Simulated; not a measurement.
The numbers below are computed, except where a source is named.
Ionisation ladder of einsteinium, from Es LXVII to Es LXXXVIII. Each ion is in the ground configuration listed by NIST, and IE = E(next ion) - E(this ion). Code: a radial shooting solver on a logarithmic mesh with Libxc functionals. Model: non-relativistic Kohn-Sham, TPSS, spin-polarised, spherical densities, point nucleus; open shells are filled with parallel spins first (spin-orbit coupling, left out, can overturn this in heavy ions); meta-GGA in the generalised Kohn-Sham scheme; relativity is left out, which matters for an element this heavy.

species,configuration,E (hartree),"IE, Delta-SCF (eV)","IE, NIST (eV)",kind,error (eV)
Es LXVII,[Ar] 3d10 4s2 4p3,-26733.3566,4601.0,4700,theory,-99.0
Es LXVIII,[Ar] 3d10 4s2 4p2,-26564.2738,4677.7,5260,theory,-582.3
Es LXIX,[Ar] 3d10 4s2 4p1,-26392.3723,4752.9,5350,theory,-597.1
Es LXX,[Ar] 3d10 4s2,-26217.7080,4953.3,5600,theory,-646.7
Es LXXI,[Ar] 3d10 4s1,-26035.6772,5036.3,5690,theory,-653.7
Es LXXII,[Ar] 3d10,-25850.5973,8985.8,8960,theory,+25.8
Es LXXIII,[Ar] 3d9,-25520.3751,9166.6,9140,theory,+26.6
Es LXXIV,[Ar] 3d8,-25183.5095,9348.0,9330,theory,+18.0
Es LXXV,[Ar] 3d7,-24839.9755,9530.0,9530,theory,0.0
Es LXXVI,[Ar] 3d6,-24489.7542,9712.2,9720,theory,-7.8
Es LXXVII,[Ar] 3d5,-24132.8375,9950.7,9910,theory,+40.7
Es LXXVIII,[Ar] 3d4,-23767.1577,10139.0,10400,theory,-261.0
Es LXXIX,[Ar] 3d3,-23394.5576,10327.9,10590,theory,-262.1
Es LXXX,[Ar] 3d2,-23015.0139,10517.3,10810,theory,-292.7
Es LXXXI,[Ar] 3d1,-22628.5098,10706.9,11010,theory,-303.1
Es LXXXII,[Ar],-22235.0391,11226.3,11570,theory,-343.7
Es LXXXIII,[Ne] 3s2 3p5,-21822.4812,11385.2,11740,theory,-354.8
Es LXXXIV,[Ne] 3s2 3p4,-21404.0828,11540.7,11930,theory,-389.3
Es LXXXV,[Ne] 3s2 3p3,-20979.9694,11751.4,12110,theory,-358.6
Es LXXXVI,[Ne] 3s2 3p2,-20548.1135,11912.8,13810,theory,-1897.2
Es LXXXVII,[Ne] 3s2 3p1,-20110.3257,12070.7,14030,theory,-1959.3
Es LXXXVIII,[Ne] 3s2,-19666.7345,12399.3,14460,theory,-2060.7

Reference values: NIST Atomic Spectra Database (exp. = measured, semi-emp. = semi-empirical, theory = theoretical value adopted there). The ionisation energy per charge of the ion left behind rises most, in proportion, at Es LXXII ([Ar] 3d10), from 70.934 to 124.80 eV. Relativity is left out here, which matters for elements this heavy. Open shells are spherical and high-spin; term and fine-structure splittings are not resolved.

Time and hardware: 23 timed runs behind this needed 0.07 to 0.14 s of wall time each (median 0.09 s), on one thread (processor not recorded).
